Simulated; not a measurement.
Isolated molecules relaxed with PBE0-D4/def2-TZVP; ΔE leaves out vibrations. CCSD(T)/CBS adds triple-zeta CCSD(T) − MP2 to the extrapolated MP2 energy (def2 sets, frozen cores). This one scheme is used for every species. DFT in def2-TZVPP. B3LYP here is the variant with VWN-RPA as its local correlation; programs differ in this. For Br outer-core shells are correlated without core-valence functions, which leaves a few kJ/mol of doubt a bond. Scalar relativity is left out up to krypton. Each species was taken in one conformer, which may not be the lowest.

`COB(N)F` + HBr → `COB(F)Br` + NH₃  (ligand exchange at a B–N bond)

CCSD(T)/CBS gives +0.27 eV.

Task: Another level gave +0.26 eV. Which?
A. HF/def2-TZVPP
B. PBE/def2-TZVPP
C. B3LYP/def2-TZVPP
D. ωB97X-V/def2-TZVPP

Result: B. PBE 0.26, B3LYP 0.36, ωB97X-V 0.31, HF/def2-TZVPP 0.44 eV.

Largest T1 diagnostic among the species: 0.011.

In def2-TZVPP, CCSD(T) changes the Hartree–Fock value by −0.15 eV (the triples alone add −0.04 eV) and MP2 changes it by −0.21 eV. From PBE to PBE0 (25 % exact exchange), in def2-TZVPP and without D4, ΔE moves by +0.05 eV.

CCSD(T)/CBS has its own doubt, a few kJ/mol and more with outer-core shells, so smaller differences from it don't rank the levels.

Wall-clock times of runs on species here (2 to 10 atoms): PBE0-D4/def2-TZVPP single point (4 runs), 0.46 to 4.3 s each on 2 to 4 threads; PBE0-D4/def2-TZVP relaxation (4 runs), 2.4 to 25 s each on 2 to 4 threads, plus one NVIDIA H100 GPU for one of the runs. They ran on AMD EPYC 7R13 or Arm Neoverse V1. The hosts and some GPUs were shared with other jobs. The program was a development build.
